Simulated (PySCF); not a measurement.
Two species compared at the same levels of theory.

First species: C2H10O2SSi2.
Z-matrix (Å and degrees, GFN2-xTB geometry), rows numbered from 1:
```
Si
O   1  1.6183
Si  2  1.6192  1  158.25
O   3  1.6215  2  111.02  1     9.99
C   4  1.3974  3  129.64  2    34.82
C   5  1.5213  4  109.81  3  -125.53
S   6  1.8240  5  111.17  4   -63.90
H   1  1.4653  2  109.11  3    26.24
H   1  1.4580  2  105.11  3   146.78
H   1  1.4634  2  106.26  3   -92.67
H   3  1.4510  2  109.84  1  -101.64
H   3  1.4575  2  104.08  1   130.90
H   5  1.0971  4  110.68  3    -5.45
H   5  1.0968  4  108.61  3   114.02
H   6  1.0885  5  110.88  4   178.05
H   6  1.0904  5  110.28  4    56.22
H   7  1.3295  6   94.62  5    48.52
```

Second species: C₂H₉FN₂Si₂.
SMILES: `C=NN[Si@@H](F)[SiH2]C`

Levels: PBE0/def2-SVPD for HOMO energy, LUMO energy, HOMO–LUMO gap and static isotropic polarisability; TDDFT PBE0/def2-SVPD for lowest singlet excitation; TDA PBE0/def2-SVPD for lowest triplet excitation (Tamm–Dancoff). Geometries: GFN2-xTB. All species are isolated and taken at one optimised geometry, non-relativistic unless stated; the electronic structure was computed with PySCF and density fitting.

Dipoles, sizes and rotational constants follow the conformer. The torsions of the flexible species, by atom-mapped SMILES:
- `[CH2:1]=[N:2][NH:3][Si@@H:4]([F:5])[SiH2:6][CH3:7]`: C1–N2–N3–Si4 -172°, N2–N3–Si4–F5 -157°, N3–Si4–Si6–C7 63°

The conformers of `[SiH3]O[SiH2]OCCS` aren't listed.

```csv
property,column X,column Y
HOMO energy,-6.86 eV,-6.79 eV
LUMO energy,-0.59 eV,-0.17 eV
HOMO–LUMO gap,6.27 eV,6.62 eV
lowest singlet excitation,5.14 eV,5.67 eV
lowest triplet excitation (Tamm–Dancoff),3.85 eV,5.21 eV
static isotropic polarisability,97.6 au,101.7 au
```

**Question.** Which column belongs to which species?

**Answer.** Column X is the second species and column Y the first. The first has 17 atoms and 82 electrons, the second 16 and 72.

**Question.** How does each property change from the first species to the second?

**Answer.** HOMO energy -0.07 eV; LUMO energy -0.42 eV; HOMO–LUMO gap -0.35 eV; lowest singlet excitation -0.53 eV; lowest triplet excitation (Tamm–Dancoff) -1.36 eV; static isotropic polarisability -4.1 au.

On the first: The polarisability is 15.07 Å³ as a volume (1 au = 0.148185 Å³), or 1.24 au for each of the 82 electrons. S1 lies 0.95 eV below the HOMO–LUMO gap; its leading configuration is HOMO→LUMO+1, weight 0.40, beside HOMO→LUMO, weight 0.22.

On the second: The polarisability is 14.46 Å³ as a volume (1 au = 0.148185 Å³), or 1.35 au for each of the 72 electrons. The principal polarisabilities are 77.0, 99.4 and 116.3 au; their mean is the isotropic value.

Time and hardware: of two timed runs behind this (TDDFT PBE0/def2-SVPD; inputs of 16 to 17 atoms), the shorter took 77 s of wall time and the longer 1.9 min, on one thread of Arm Neoverse N1. The hosts were shared with other jobs, which can slow a run.
